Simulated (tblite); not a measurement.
Compound: C3H5BNO2 (charge +1).
Numbering: `[OH:1][B:2]([OH:3])[CH2:4][c+:5]1[cH:6][n:7]1` (hydrogens: H8 on O1; H9 on O3; H10, H11 on C4; H12 on C6)
Bond orders are those of one Lewis drawing.

Computed with GFN2-xTB (tblite), gas phase: L-BFGS steps from a force-field or distance-geometry start until the largest atomic force falls under 0.01 eV/Å.

Step 11: E = -565.3819 eV
```
atom  x, y, z in Å  |  force x, y, z in eV/Å
O1     -1.6518    1.0737    0.4679   -0.224  -0.156   0.330
B2     -1.1609   -0.1008    0.2255    0.252  -0.398   0.112
O3     -1.2923   -1.2116    0.9049    0.548   0.194  -0.853
C4     -0.0095   -0.2875   -1.1418    0.250   0.068   0.029
C5      1.1482   -0.2506   -0.3851   -0.150   0.386   0.136
C6      2.1118    0.4284    0.3718   -0.055  -0.009  -0.080
N7      2.0224   -0.8591    0.5010   -0.027  -0.045  -0.139
H8     -1.5465    1.9177    0.0558    0.002   0.374  -0.318
H9     -1.8461   -1.3327    1.6591   -0.537  -0.039   0.538
H10    -0.1565    0.5684   -1.8116    0.030  -0.276   0.213
H11    -0.2454   -1.2496   -1.6001   -0.001   0.145   0.175
H12     2.6279    1.3030    0.7266   -0.088  -0.245  -0.144
```

Step 12: E = -565.3998 eV
```
atom  x, y, z in Å  |  force x, y, z in eV/Å
O1     -1.6645    1.0716    0.4674   -0.029   0.078   0.047
B2     -1.1511   -0.1011    0.2306    0.132  -0.093   0.103
O3     -1.2718   -1.2097    0.9105   -0.089  -0.008  -0.055
C4     -0.0042   -0.2856   -1.1433    0.098   0.017   0.029
C5      1.1496   -0.2430   -0.3882   -0.147   0.263   0.115
C6      2.1127    0.4288    0.3677    0.060   0.109   0.022
N7      2.0204   -0.8566    0.4990   -0.026  -0.120  -0.133
H8     -1.5430    1.9251    0.0530   -0.070  -0.105  -0.093
H9     -1.8680   -1.3422    1.6575    0.082   0.095  -0.216
H10    -0.1583    0.5621   -1.8152    0.020  -0.161   0.151
H11    -0.2514   -1.2476   -1.5948    0.037   0.116   0.175
H12     2.6308    1.2974    0.7296   -0.066  -0.191  -0.145
```

Step 13: E = -565.4066 eV
```
atom  x, y, z in Å  |  force x, y, z in eV/Å
O1     -1.6622    1.0726    0.4714    0.058  -0.026  -0.012
B2     -1.1476   -0.1041    0.2324    0.020   0.237  -0.005
O3     -1.2842   -1.2126    0.8985    0.035  -0.148  -0.010
C4      0.0004   -0.2872   -1.1435   -0.049  -0.002   0.074
C5      1.1451   -0.2372   -0.3842   -0.045   0.126   0.126
C6      2.1091    0.4290    0.3691    0.071  -0.024   0.030
N7      2.0195   -0.8579    0.4955   -0.020  -0.041  -0.121
H8     -1.5460    1.9247    0.0499   -0.060  -0.155  -0.059
H9     -1.8573   -1.3350    1.6606   -0.041   0.048  -0.115
H10    -0.1551    0.5603   -1.8055   -0.026  -0.029   0.011
H11    -0.2476   -1.2469   -1.5939    0.032   0.054   0.147
H12     2.6271    1.2937    0.7236    0.026  -0.040  -0.065
```

Q: Estimate the geometry and energy of step 14. (The exact step hangs on the optimiser's Hessian estimate; all steps are aligned on step 13, rigid shifts and turns removed.)

A: E = -565.4110 eV, largest force 0.167 eV/Å
```
atom  x, y, z in Å  |  force x, y, z in eV/Å
O1     -1.6605    1.0726    0.4732    0.020  -0.029   0.011
B2     -1.1488   -0.1034    0.2312    0.058   0.155   0.019
O3     -1.2813   -1.2142    0.8969    0.005  -0.097  -0.014
C4      0.0010   -0.2856   -1.1402   -0.096   0.041   0.089
C5      1.1422   -0.2318   -0.3784   -0.056   0.048   0.040
C6      2.1116    0.4276    0.3686    0.064  -0.041   0.059
N7      2.0197   -0.8594    0.4920    0.001  -0.052  -0.089
H8     -1.5476    1.9216    0.0470   -0.057  -0.105  -0.073
H9     -1.8587   -1.3331    1.6565   -0.032   0.036  -0.114
H10    -0.1564    0.5565   -1.8048   -0.029   0.047  -0.020
H11    -0.2462   -1.2425   -1.5888    0.022  -0.055   0.114
H12     2.6260    1.2910    0.7206    0.100   0.052  -0.021
```

The energy changes by -0.0044 eV. The first-order estimate −F·Δx gives -0.0058 eV and the mean of the old and new forces, exact on a quadratic surface, -0.0044 eV. The step makes an angle of 41° with the force vector and moves no atom by more than 0.008 Å.

The cost below is that of the whole relaxation. Time: 1.1 s of wall time. Hardware: one thread, Arm Neoverse N1 (aarch64), shared host with 64 logical CPUs at a one-minute load of 56.
